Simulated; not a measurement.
Worked example: C2H6Cl2Si + Si(CH3)(SiH3)Cl2 → C2H9ClSi2 + Si(CH3)Cl3

Gas-phase species: C2H6Cl2Si `CC[SiH](Cl)Cl`, singlet; Si(CH3)(SiH3)Cl2, singlet; C2H9ClSi2 `CC[SiH]([SiH3])Cl`, singlet; Si(CH3)Cl3 (methyltrichlorosilane), singlet. The partners trade Cl for SiH3; both sit on Si, so the bond types are kept.

Shapes, held fixed at every level: PBE0-D4/def2-TZVP. Flexible molecules stand in one conformer, not always the lowest. Programs: an electronic-structure code. Electronic energies: no zero-point or thermal term.

At CCSD(T)/CBS estimate; 1 Eh = 2625.50 kJ/mol:

```
         species   energy (Eh)
       C2H6Cl2Si  -1288.471845
Si(CH3)(SiH3)Cl2  -1539.494308
       C2H9ClSi2  -1119.513361
      Si(CH3)Cl3  -1708.450878
```

Work out ΔE of the reaction at this level.


1. Products less reactants: (-1119.513361) + (-1708.450878) − [(-1288.471845) + (-1539.494308)] = 0.001914 Eh = +5.0 kJ/mol.

Other levels give +4.3 (PBE-D4/def2-TZVPP) to +4.9 kJ/mol (CCSD/def2-TZVPP). No measured value is set beside it here. The CBS estimate extrapolates MP2 from def2-TZVPP and def2-QZVPP and adds CCSD(T) − MP2 in the triple-zeta set, cores frozen.

Run times: 22 timed runs behind this (inputs of 8 to 14 atoms) took 2 s to 3.5 min of wall time each (median 11 s), on 2 to 4 threads of AMD EPYC 7R13 (where recorded), plus one NVIDIA H100 GPU for 7 of the runs. Some hosts and some GPUs were shared, so the times are rough. The program was a development build.
